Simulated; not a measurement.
`Cl[SiH2]C[SiH2]Cl` + `[AlH2][NH][SiH3]` → `[SiH3][NH][AlH][SiH2]Cl` + `C[SiH2]Cl`  (formal exchange of groups at the Si–C bond)

Computed with an electronic-structure code on PBE0-D4/def2-TZVP structures; ΔE is electronic, products minus reactants. CBS: MP2 limit from def2 TZ/QZ plus the TZ coupled-cluster correction, frozen cores. Functionals use def2-TZVPP. Each species was taken in one conformer, which may not be the lowest.

CCSD(T)/CBS gives +5.0 kJ/mol.

Task: Another level gave -9.0 kJ/mol. Which?
A. HF/def2-TZVPP
B. BLYP-D4/def2-TZVPP
C. BHLYP-D4/def2-TZVPP
D. PBE-D4/def2-TZVPP

Result: D. PBE-D4 -9.0, HF/def2-TZVPP 10.4, BLYP-D4 -1.9, BHLYP-D4 3.9 kJ/mol.

Largest T1 diagnostic among the species: 0.012.

From BLYP to BHLYP (50 % exact exchange), in def2-TZVPP and without D4, ΔE moves by +8.1 kJ/mol. Leaving LDA and LC-ωPBE aside and taking each functional with its dispersion term where it has one, the values, not all of them listed here, spread over 20.4 kJ/mol, from PBE-D4 to B97M-V. LDA lies +4.2 kJ/mol from PBE without D4.

CCSD(T)/CBS has its own doubt, a few kJ/mol and more with outer-core shells, so smaller differences from it don't rank the levels.

Wall times of runs on species here (8 to 12 atoms): BLYP-D4/def2-TZVPP single point (4 runs), 2 to 6.5 s each on 2 to 4 threads; PBE0-D4/def2-TZVP vibrational analysis (4 runs), 74 s to 4 min each on 2 to 4 threads, plus one NVIDIA H100 GPU for one of the runs. The processor was Arm Neoverse V1 (where recorded). Some hosts and some GPUs were shared, and the program was a development build.
